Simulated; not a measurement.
LaCp2F(THF) (C₁₄H₁₈FLaO) was relaxed with PBE-D4 (def2-SVP) in these states: charge +1 doublet, neutral singlet. The geometries follow in no particular order.

In the def2 sets La takes a core potential; there is no spin–orbit coupling.

A:

```csv
atom,x (Å),y (Å),z (Å)
La1,0.877,-0.753,-0.621
C2,3.383,-1.087,0.661
C3,2.751,-2.364,0.781
C4,1.671,-2.236,1.697
C5,1.637,-0.881,2.151
C6,2.701,-0.176,1.520
H7,4.271,-0.860,0.056
H8,3.050,-3.286,0.264
H9,0.993,-3.042,2.010
H10,0.944,-0.470,2.899
H11,2.960,0.881,1.673
C12,1.710,0.759,-2.869
C13,2.212,1.490,-1.749
C14,1.102,2.077,-1.076
C15,-0.084,1.710,-1.781
C16,0.291,0.901,-2.892
H17,2.313,0.210,-3.607
H18,3.268,1.602,-1.470
H19,1.158,2.731,-0.193
H20,-1.106,2.037,-1.541
H21,-0.387,0.464,-3.638
F22,0.018,-2.455,-1.702
O23,-1.396,-0.360,0.501
C24,-2.603,-0.775,-0.205
C25,-3.750,-0.161,0.593
C26,-3.120,1.145,1.104
C27,-1.698,0.702,1.444
H28,-2.609,-1.881,-0.253
H29,-2.560,-0.378,-1.245
H30,-4.654,0.000,-0.025
H31,-4.029,-0.818,1.444
H32,-3.106,1.909,0.298
H33,-3.647,1.579,1.976
H34,-0.938,1.501,1.324
H35,-1.621,0.289,2.474
```

B:

```csv
atom,x (Å),y (Å),z (Å)
La1,-0.2025,-1.1685,0.4588
C2,-1.6649,-0.8444,2.9822
C3,-2.5817,-1.2739,2.0072
C4,-2.8022,-0.1685,1.0909
C5,-1.9918,0.9248,1.5036
C6,-1.3082,0.5308,2.6859
H7,-1.3359,-1.4164,3.8597
H8,-3.0902,-2.2472,1.9683
H9,-3.5144,-0.1701,0.2532
H10,-1.9717,1.9242,1.0496
H11,-0.6890,1.1800,3.3178
C12,2.0160,-1.8931,2.1260
C13,1.6070,-0.6932,2.7659
C14,1.8882,0.4178,1.8757
C15,2.4690,-0.1019,0.7057
C16,2.5835,-1.5373,0.8681
H17,1.9844,-2.9036,2.5559
H18,1.2357,-0.6080,3.7951
H19,1.7299,1.4789,2.1099
H20,2.8574,0.4761,-0.1440
H21,3.0538,-2.2301,0.1552
F22,-0.5008,-2.9851,-0.6456
O23,-0.1608,0.2482,-1.6045
C24,-0.0824,-0.3401,-2.9569
C25,-0.2192,0.8470,-3.9021
C26,0.4462,1.9798,-3.1057
C27,-0.0497,1.7074,-1.6902
H28,-0.8836,-1.0993,-3.0465
H29,0.9029,-0.8435,-3.0533
H30,0.2649,0.6580,-4.8797
H31,-1.2886,1.0750,-4.0921
H32,1.5522,1.8999,-3.1554
H33,0.1633,2.9891,-3.4606
H34,0.6399,2.0460,-0.8896
H35,-1.0568,2.1410,-1.5082
```

Judge from the bond lengths which geometry belongs to which state (an estimate).

A is the neutral singlet (La1–C6 2.872 Å, La1–C13 2.844 Å, La1–C14 2.876 Å); B is the charge +1 doublet (La1–C6 3.012 Å, La1–C13 2.970 Å, La1–C14 2.982 Å).

Of two timed runs behind this (PBE-D4/def2-SVP relaxation; inputs of 35 atoms), the shorter took 58 s of wall time and the longer 89 s, on one NVIDIA H100 GPU, with 2 threads of AMD EPYC 7R13. Launch command: `dft run in.yaml --threads 2 --pin off --events-out ev --progress --plain --max-ram 32768MiB --backend cuda --devices 0, --max-vram 18GiB`. The hosts and some GPUs were shared, so the times are rough. The program was a development build.
